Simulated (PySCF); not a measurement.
HOMO–LUMO gap of the Kohn–Sham levels of molecules with a metal or metalloid centre, at PBE and at CAM-B3LYP.

Values in eV, from PySCF. Where two bases are given, the first is that of PBE. CAM-B3LYP is a level with its own limits.

| system | basis | PBE | CAM-B3LYP | PBE − CAM-B3LYP |
|---|---|---|---|---|
| Ge(H)(F)(NH2)2 singlet | def2-TZVP | 5.91 | 10.54 | -4.64 |
| [OH][Al]([OH])[O][SiH2]O[Si](O)(O)O singlet | def2-SVP | 5.79 | 10.51 | -4.72 |
| Zn(Br)(Me) singlet | def2-TZVP | 5.53 | 9.73 | -4.20 |
| Si(Me)(OH)2(NH2) singlet | def2-TZVP | 5.85 | 10.41 | -4.57 |
| Sn(Et)(OH)(OMe)2 singlet | def2-SVP | 3.67 | 8.67 | -5.00 |
| Ge(Me)(Vi)(NH2)2 singlet | def2-TZVP | 4.34 | 9.18 | -4.84 |
| B(All)(Me)(OH) singlet | def2-TZVP | 5.15 | 9.73 | -4.58 |
| B(F)(Br)(Me) singlet | def2-TZVP | 5.51 | 10.33 | -4.82 |
| Si(Cl)(H)2(nPr) singlet | def2-TZVP | 6.51 | 11.10 | -4.59 |
| C[SiH](C)[CH2][Ge]([Cl])([Cl])[Cl] singlet | def2-SVP | 5.42 | 10.11 | -4.69 |
| Si(Me)(OMe)2(SeH) singlet | def2-SVP | 5.07 | 9.48 | -4.41 |
| OB(O)N[SiH2]Cl singlet | def2-TZVP | 5.58 | 9.99 | -4.41 |
| Sn(H)3(tBu) singlet | def2-SVP | 5.84 | 10.03 | -4.19 |
| In(H)3(OH2) singlet | def2-TZVP | 4.54 | 8.60 | -4.06 |
| C[SiH2][CH2][Al]([CH3])[CH3] singlet | def2-SVP | 4.87 | 9.21 | -4.34 |
| C[Si](O)(O)C#C[Si](C)(O)O singlet | def2-SVP | 5.48 | 10.18 | -4.71 |
| Al(H)(OH)(SMe) singlet | def2-TZVP | 4.68 | 8.79 | -4.11 |
| In(Cl)2(Vi) singlet | def2-TZVP | 4.48 | 8.80 | -4.31 |
| Si(H)(F)(Me)(Et) singlet | def2-TZVP | 6.92 | 11.40 | -4.48 |
| CN(C)[SiH2]C[CH2][GeH3] singlet | def2-SVP | 4.90 | 9.49 | -4.59 |
| B(Me)(Vi)(OH) singlet | def2-TZVP | 4.78 | 9.35 | -4.58 |
| [SiH3][SiH2][SiH](Cl)Cl singlet | def2-TZVP | 5.39 | 9.69 | -4.30 |
| Cd(SeH)2 singlet | def2-TZVP | 3.60 | 7.60 | -4.00 |
| Be(OMe)(SiH3) singlet | def2-TZVP | 5.64 | 9.79 | -4.15 |

Task: What do these rows say about the size and sign of the difference from CAM-B3LYP?

Result: The mean difference from CAM-B3LYP is -4.47 eV (median -4.52) and the mean absolute one 4.47 eV (median 4.52); PBE lies above in 0 and below in 24 of 24 cases. It is closest for Cd(SeH)2 singlet (-4.00), In(H)3(OH2) singlet (-4.06), Al(H)(OH)(SMe) singlet (-4.11) and furthest off for Sn(Et)(OH)(OMe)2 singlet (-5.00), Ge(Me)(Vi)(NH2)2 singlet (-4.84), B(F)(Br)(Me) singlet (-4.82).
